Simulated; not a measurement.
Reactions of GeH7NSi, SMILES `N[SiH2][GeH3]`.

Calculated with an electronic-structure code (gas phase, PBE0-D4/def2-TZVP geometries, no zero-point term in ΔE). CBS: MP2 limit from def2 TZ/QZ plus the TZ coupled-cluster correction, frozen cores. This one scheme is used for every species. Elements past krypton have def2 core potentials. For Ge, In outer-core shells are correlated without core-valence functions, which leaves a few kJ/mol of doubt a bond. Scalar relativity is left out up to krypton. One conformer a species, not always the lowest.

```csv
reaction,HF/CBS(def2) (kcal/mol),MP2/CBS(def2) (kcal/mol)
`N[SiH2][GeH3]` + CH₃OH → `CO[SiH2][GeH3]` + NH₃,-10.8,-10.7
`N[SiH2][GeH3]` + H₂S → `S[SiH2][GeH3]` + NH₃,-1.5,-5.0
`N[SiH2][GeH3]` + `[SiH3][GeH2][SiH3]` → `[SiH3][GeH2][SiH2][SiH2][GeH3]` + NH₃,12.8,5.0
`N[SiH2][GeH3]` + `NB(O)Cl` → `NB(Cl)[O][GeH3]` + `N[SiH3]`,-6.8,-1.6
`N[SiH2][GeH3]` + `O[SiH2]O` → `O[SiH2][O][GeH3]` + `N[SiH3]`,-12.1,-5.8
`N[SiH2][GeH3]` + `N[Si](O)(F)F` → `N[SiH2]O[Si](N)(F)F` + GeH₄,-33.9,-29.0
`N[SiH2][GeH3]` + `N[SiH](N)O` → `N[SiH2]N[SiH](N)O` + GeH₄,-17.6,-17.8
`N[SiH2][GeH3]` + `F[SiH]1CN1` → `F[SiH]1C[N]1[GeH3]` + `N[SiH3]`,-7.4,-4.3
`N[SiH2][GeH3]` + `C[NH][InH2]` → `C[N]([GeH3])[InH2]` + `N[SiH3]`,-0.4,-1.8
`N[SiH2][GeH3]` + `CC(=O)O` → `CC(=O)[O][GeH3]` + `N[SiH3]`,-9.2,-5.5
```

(1) Give the CCSD(T)/CBS values in the same order. (An estimate is asked.)

Largest T1 diagnostic: 0.016, for `C[NH][InH2]`.

## Answers

(1) Computed: -10.6, -4.4, 4.2, -0.8, -5.1, -28.2, -16.9, -2.7, 0.1, -4.5 kcal/mol.

Wall times of runs on species here (3 to 17 atoms): PBE0-D4/def2-TZVP relaxation (24 runs), 0.6 to 91 s each on 2 to 4 threads, plus one NVIDIA H100 GPU for 4 of the runs; PBE0-D4/def2-TZVP vibrational analysis (20 runs), 2.9 s to 4.4 min each on 2 to 4 threads, plus one NVIDIA H100 GPU for one of the runs. They ran on various AMD EPYC, Arm Neoverse and Intel Xeon processors (where recorded). Some hosts and some GPUs were shared, and the program was a development build.
